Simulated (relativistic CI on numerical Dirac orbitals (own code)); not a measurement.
Es76+: computed level list

Computed by Dirac-Coulomb-Breit CI, KLI orbitals optimised for each configuration, QED by a radiative potential, unscaled Slater integrals (own radial code, finite nucleus).

CI space (outside the closed core [Ne]): 3s²3p⁶3d⁵, 3s²3p⁵3d⁶, 3s²3p⁴3d⁷, 3s3p⁶3d⁶, 3p⁶3d⁷, 3s3p⁵3d⁷, 3s²3p⁶3d⁴4s, 3s²3p⁶3d⁴4p, 3s²3p⁴3d⁶4s, 3s²3p⁶3d⁴4d, 3s²3p⁵3d⁵4s, 3s²3p⁴3d⁶4p, 3s²3p⁶3d⁴4f, 3s²3p⁵3d⁵4p, 3s3p⁵3d⁶4s, 3s²3p⁶3d³4s², 3s3p⁵3d⁶4p, 3s²3p⁶3d³4s4p, 3s3p⁶3d⁵4s, 3s²3p⁵3d⁴4s². Levels of other configurations are missing.

The lowest level is 3s²3p⁶3d⁵ ²D5/2, with 29 % of that term; Hund's rules for 3s²3p⁶3d⁵ give ⁶S with J = 5/2, of which the calculation keeps J, while another term leads.

| No. | Configuration | Term | J | E (eV) | % | Next component (%) | Landé g |
| --- | --- | --- | --- | --- | --- | --- | --- |
| 1 | 3s²3p⁶3d⁵ | ²D | 5/2 | 0.000 | 29 | 21 ⁴P | 1.204 |
| 2 | 3s²3p⁶3d⁵ | ⁶S | 5/2 | 262.436 | 28 | 25 ⁴P | 1.296 |
| 3 | 3s²3p⁶3d⁵ | ²H | 11/2 | 277.327 | 48 | 27 ⁴G | 1.074 |
| 4 | 3s²3p⁶3d⁵ | ⁴G | 7/2 | 277.426 | 29 | 27 ²F | 1.151 |
| 5 | 3s²3p⁶3d⁵ | ⁴D | 3/2 | 281.742 | 36 | 25 ⁴P | 1.087 |
| 6 | 3s²3p⁶3d⁵ | ²G | 9/2 | 287.663 | 38 | 23 ⁴F | 1.112 |
| 7 | 3s²3p⁶3d⁵ | ²D | 5/2 | 294.664 | 43 | 22 ²F | 1.108 |
| 8 | 3s²3p⁶3d⁵ | ²F | 7/2 | 300.474 | 39 | 38 ²G | 1.046 |
| 9 | 3s²3p⁶3d⁵ | ²S | 1/2 | 304.038 | 38 | 30 ⁴P | 1.673 |
| 10 | 3s²3p⁶3d⁵ | ²D | 3/2 | 330.761 | 68 | 14 ⁴F | 0.804 |
| 11 | 3s²3p⁶3d⁵ | ⁶S | 5/2 | 538.340 | 40 | 26 ⁴G | 1.329 |
| 12 | 3s²3p⁶3d⁵ | ⁴G | 11/2 | 549.694 | 52 | 48 ²I | 1.081 |
| 13 | 3s²3p⁶3d⁵ | ⁴D | 7/2 | 551.209 | 52 | 43 ⁴G | 1.197 |
| 14 | 3s²3p⁶3d⁵ | ⁴G | 9/2 | 553.323 | 66 | 34 ²G | 1.129 |
| 15 | 3s²3p⁶3d⁵ | ²I | 13/2 | 555.351 | 100 |  | 1.054 |
| 16 | 3s²3p⁶3d⁵ | ⁴D | 1/2 | 563.909 | 80 | 19 ²S | 0.383 |
| 17 | 3s²3p⁶3d⁵ | ⁴P | 3/2 | 564.764 | 54 | 36 ⁴F | 1.141 |
| 18 | 3s²3p⁶3d⁵ | ²F | 5/2 | 565.368 | 43 | 34 ⁴D | 1.013 |
| 19 | 3s²3p⁶3d⁵ | ²H | 9/2 | 572.011 | 54 | 46 ⁴F | 1.082 |
| 20 | 3s²3p⁶3d⁵ | ²G | 7/2 | 575.558 | 61 | 36 ²F | 0.966 |
| 21 | 3s²3p⁶3d⁵ | ²D | 3/2 | 579.274 | 81 | 19 ⁴D | 0.853 |
| 22 | 3s²3p⁶3d⁵ | ⁴F | 5/2 | 580.704 | 66 | 27 ²D | 1.039 |
| 23 | 3s²3p⁶3d⁵ | ²G | 7/2 | 589.070 | 50 | 30 ²F | 1.012 |
| 24 | 3s²3p⁶3d⁵ | ⁴P | 1/2 | 590.241 | 52 | 45 ²P | 1.719 |
| 25 | 3s²3p⁶3d⁵ | ²G | 9/2 | 602.421 | 82 | 10 ⁴F | 1.095 |
| 26 | 3s²3p⁶3d⁵ | ²P | 3/2 | 626.396 | 74 | 23 ²D | 1.163 |
| 27 | 3s²3p⁶3d⁵ | ²D | 5/2 | 633.480 | 83 | 9 ²F | 1.161 |
| 28 | 3p⁵3d⁶(3F) | ⁴G° | 11/2 | 732.087 | 44 | 25 ⁶F° | 1.236 |
| 29 | 3p⁵3d⁶(1D) | ²D° | 5/2 | 744.863 | 32 | 23 ⁴P° | 1.219 |
| 30 | 3p⁵3d⁶(3F) | ⁴F° | 9/2 | 747.021 | 39 | 26 ²G° | 1.220 |
| 31 | 3p⁵3d⁶(3P) | ⁴D° | 7/2 | 753.271 | 38 | 26 ²F° | 1.251 |
| 32 | 3p⁵3d⁶(1D) | ²P° | 1/2 | 763.038 | 43 | 21 ⁴D° | 1.087 |
| 33 | 3p⁵3d⁶(3F) | ⁴D° | 7/2 | 783.701 | 30 | 30 ²F° | 1.187 |
| 34 | 3p⁵3d⁶(1S) | ²P° | 3/2 | 795.333 | 37 | 18 ⁴D° | 1.296 |
| 35 | 3p⁵3d⁶(3F) | ²D° | 5/2 | 813.683 | 29 | 22 ²F° | 1.176 |
| 36 | 3p⁵3d⁶(1S) | ²P° | 3/2 | 815.193 | 27 | 23 ²D° | 1.305 |
| 37 | 3s²3p⁶3d⁵ | ⁴P | 5/2 | 830.410 | 32 | 24 ²F | 1.255 |
| 38 | 3s²3p⁶3d⁵ | ²F | 7/2 | 843.915 | 28 | 25 ⁴G | 1.159 |
| 39 | 3s²3p⁶3d⁵ | ²H | 11/2 | 843.959 | 52 | 27 ²I | 1.062 |
| 40 | 3s²3p⁶3d⁵ | ⁴D | 3/2 | 849.004 | 33 | 25 ²D | 1.023 |
| 41 | 3s²3p⁶3d⁵ | ²G | 9/2 | 855.210 | 46 | 21 ⁴F | 1.105 |
| 42 | 3s²3p⁶3d⁵ | ²D | 5/2 | 862.639 | 53 | 23 ²F | 1.098 |
| 43 | 3s²3p⁶3d⁵ | ²G | 7/2 | 868.066 | 45 | 37 ²F | 1.022 |
| 44 | 3s²3p⁶3d⁵ | ²S | 1/2 | 876.552 | 40 | 35 ²P | 1.473 |
| 45 | 3s²3p⁶3d⁵ | ²D | 3/2 | 901.987 | 72 | 14 ²P | 0.830 |

Energies count from the lowest computed level; ° marks odd parity. Percentages are summed over parent terms; the parents shown are those of the largest component, closed shells are left out there.

The mean weight of the leading LS term, summed over parents, in these 45 levels is 49 %, and that of the leading jj configuration (from the same eigenvectors) 99 %, so jj coupling describes them better and the LS labels are nominal.

At this charge energies of transitions that change n are usually good to better than 1 %, and those within a shell (Δn = 0) to a few per cent.

LS names give the leading component of a level, which can be under half, so a name can repeat, a term be missing and a line seem to break the LS rules.

Run time: the run behind this took 19 s of wall time on one thread (processor not recorded).
